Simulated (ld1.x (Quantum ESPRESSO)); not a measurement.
## How hard is this Li (Z = 3) RRKJ potential?

| Property | Result |
| --- | --- |
| Element | lithium (Li) |
| Generator | ld1.x (Quantum ESPRESSO) 7.5 |
| Type | norm-conserving RRKJ (Kleinman–Bylander form) |
| Functional | revPBE |
| Relativity | scalar-relativistic |
| Frozen core | [He] |
| Valence charge | 1 |
| Reference configuration | 2s0.5 2p0 (charge +0.5) |
| Partial waves | 2s (bound): rc 3.00 bohr; 2p (bound, empty): rc 4.20 bohr; 3d channel at -0.1 Ry: rc 3.95 bohr |
| Local potential | all-electron potential smoothed inside 2.30 bohr (lloc = -1) |
| Core correction | Bessel-smoothed model core inside 2.15 bohr |

The pseudo-atom Hamiltonian at the reference potential is diagonalised in spherical Bessel functions j_l(qr) that vanish at 20 bohr, with q² up to the cutoff. All-electron valence levels (Ry): 2s -0.3931, 2p -0.2459.

**Question.** How do the lowest levels (Ry) of each channel move with the cutoff, and are there ghosts?

**Answer.**

| cutoff (Ry) | s #1 | p #1 | p #2 | d #1 | f #1 | f #2 | Σ f·Δε (mRy) |
| --- | --- | --- | --- | --- | --- | --- | --- |
| 8 | -0.3929 | -0.2459 | -0.0566 | -0.0518 | 0.0224 | 0.1333 | 0.1 |
| 10 | -0.3931 | -0.2459 | -0.0566 | -0.0518 | 0.0224 | 0.1333 | 0.0 |
| 400 | -0.3931 | -0.2459 | -0.0566 | -0.0518 | 0.0224 | 0.1333 | 0.0 |

Result: no extra level below or beside the all-electron valence levels (s, p, d, f tested); 10 mRy is reached at 6 Ry and 1 mRy at 6 Ry.

Timing: the run behind this took 0.6 s of wall time on one thread (processor not recorded).
